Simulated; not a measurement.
The gradient vanishes at this geometry of [YH2]+.

```xyz
3

Y      0.0000     0.0000    -0.7540
H      1.5281     0.0000     0.3770
H     -1.5281     0.0000     0.3770
```
Charge +1, spin multiplicity 1.

Q: Is this stationary point a minimum or a saddle point for CCSD(T)/def2-TZVP with def2 ECPs, restricted, no frozen orbitals? Give the evidence from the Hessian.

A: Minimum. Modes (cm⁻¹): 526, 1642, 1682. Frozen orbitals beyond the core potentials: 0.
